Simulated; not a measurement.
Polarisability of neutral dubnium, [Rn] 5f14 6d3 7s2, at imaginary frequency. Method: scalar-relativistic Kohn-Sham, exchange-only LDA, spin-polarised, spherical densities, finite nucleus; open shells are filled with parallel spins first (spin-orbit coupling, left out, can overturn this in heavy ions); Fermi nuclear charge, rms radius 5.96 fm (estimated from 0.836 A^(1/3) + 0.57 fm); computed with a radial shooting solver on a logarithmic mesh with Libxc functionals. Response by self-consistent Sternheimer equations with the Hartree and adiabatic exchange-only LDA kernel, the relativistic mass of each level held fixed and spin-orbit coupling left out.

| w (hartree) | alpha1(iw) (bohr^3) |
|---|---|
| 0.00266 | 85.14 |
| 0.0143 | 84.08 |
| 0.0360 | 79.21 |
| 0.0697 | 69.42 |
| 0.118 | 56.92 |
| 0.186 | 43.60 |
| 0.280 | 31.17 |
| 0.413 | 21.04 |
| 0.605 | 13.63 |
| 0.892 | 8.553 |
| 1.35 | 5.181 |
| 2.12 | 2.945 |
| 3.59 | 1.481 |
| 6.94 | 0.5776 |
| 17.5 | 0.1298 |

Static values: alpha1 = 85.18 bohr^3 (12.62 angstrom^3; uncoupled 180.4). C6 = 1095, triple-dipole C9 = 61140 atomic units. One-pole (London) frequency 4 C6 / (3 alpha1^2) = 0.201 hartree, against 0.102 for minus the highest occupied eigenvalue. Recommended static value: 42 bohr^3 (Schwerdtfeger and Nagle, 2023 table).

Cost: the calculation behind this took 2.8 s (wall time) on one thread (processor not recorded).
